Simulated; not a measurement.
`[AlH2][SiH2][SiH2]Cl` + `O[SiH2]N[SiH3]` → `[SiH3]N[SiH2][SiH2]Cl` + `O[SiH2][AlH2]`  (redistribution)

Gas-phase electronic energies from the program, PBE0-D4/def2-TZVP geometries. CCSD(T)/CBS is the MP2 limit (def2-TZVPP, def2-QZVPP) plus CCSD(T) − MP2 in def2-TZVPP, frozen cores. DFT in def2-TZVPP. B3LYP here is the variant with VWN-RPA as its local correlation; programs differ in this. One conformer a species, not always the lowest. Close contacts that the SMILES don't draw, and that count in the energies: Cl···Al 2.53 Å in `[AlH2][SiH2][SiH2]Cl`.

Question: Is it downhill or uphill in electronic energy at CCSD(T)/CBS, and by how much? (Estimate.)

Answer: The calculation gave: Uphill: ΔE = +74.8 kJ/mol.

Question: What do these levels give: B3LYP-D4, ωB97M-V, r2SCAN, PBE0, B3LYP, MP2/def2-TZVPP, CCSD/def2-TZVPP, HF/def2-QZVPP, SCS-MP2/def2-QZVPP, HF/CBS(def2), MP2/CBS(def2), CCSD/CBS(def2)? (Best estimate.)

Answer: The calculation gave: B3LYP-D4 67.1, ωB97M-V 79.2, r2SCAN 81.2, PBE0 77.7, B3LYP 67.3, MP2/def2-TZVPP 78.5, CCSD/def2-TZVPP 71.1, HF/def2-QZVPP 52.8, SCS-MP2/def2-QZVPP 70.9, HF/CBS(def2) 52.7, MP2/CBS(def2) 77.6, CCSD/CBS(def2) 70.2 kJ/mol.

Largest T1 diagnostic among the species: 0.012.

In def2-TZVPP, CCSD(T) changes the Hartree–Fock value by +22.7 kJ/mol (the triples alone add +4.6 kJ/mol) and MP2 changes it by +25.5 kJ/mol.

Wall-clock times of runs on species here (8 to 13 atoms): PBE0-D4/def2-TZVPP single point (4 runs), 2.2 to 10 s each; CCSD(T)/def2-TZVPP single point (4 runs), 46 s to 10 min each. They ran on 2 to 4 threads of various Arm Neoverse and Intel Xeon processors. The hosts were shared with other jobs. The program was a development build.
